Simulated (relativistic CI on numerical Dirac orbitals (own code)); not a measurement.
**Rn30+: q coefficients and field-shift factors**

Calculated at this level of theory: Dirac-Coulomb-Breit CI, KLI orbitals optimised for each configuration, derivatives by finite differences, unscaled Slater integrals, QED left out (own radial code, finite nucleus).

CI space (outside the closed core [Ar] 3d10 4p6 4d10): 4s2.4f10, 4s2.4f9.5s, 4s2.4f8.5s2, 4s.4f11, 4f12. Levels of other configurations are missing.

With x = (α/α₀)² − 1 an excitation energy changes as ω = ω₀ + qx; K = 2q/ω₀ is the relative enhancement. Terms are leading LS components, so labels can repeat. The field-shift factor is F = δν/δ⟨r²⟩ for the transition from the lowest level.

Lowest level 4s2.4f10 5I_8.

| Level | ω₀ (cm⁻¹) | q (cm⁻¹) | F (GHz/fm²) |
| --- | --- | --- | --- |
| 4s2.4f10 3G_5 | 44228.4 | -1373 | 0.616 |
| 4s2.4f10 5I_7 | 52251.0 | 56150 | 4.45 |
| 4s2.4f10 3D_2 | 53121.6 | -4303 | 0.554 |
| 4s2.4f10 3H_6 | 58535.7 | 21830 | 2.37 |
| 4s2.4f10 3F_4 | 74833.8 | 12680 | 2.05 |
| 4s2.4f10 3F_4 | 81221.6 | 19070 | 2.54 |
| 4s2.4f10 3K_8 | 82655.7 | 45540 | 4.32 |
| 4s2.4f10 5I_5 | 87960.6 | 64300 | 5.55 |
| 4s2.4f10 5G_6 | 95521.2 | 57270 | 5.25 |
| 4s2.4f10 5S_2 | 96435.9 | 41930 | 4.25 |
| 4s2.4f10 3G_4 | 97912.9 | 45250 | 4.49 |
| 4s2.4f10 5F_3 | 103153.6 | 57130 | 5.34 |
| 4s2.4f10 3D_1 | 105688.9 | 54740 | 5.21 |

At this charge energies of transitions that change n are usually good to better than 1 %, and those within a shell (Δn = 0) to a few per cent. Terms inside the open d or f shell come out 10 to 20 % too wide with unscaled integrals.

(1) Which transition from the lowest level has the largest |K|?

Results:

(1) 4s2.4f10 5I_7 at 52251.0 cm⁻¹, K = 2.15.
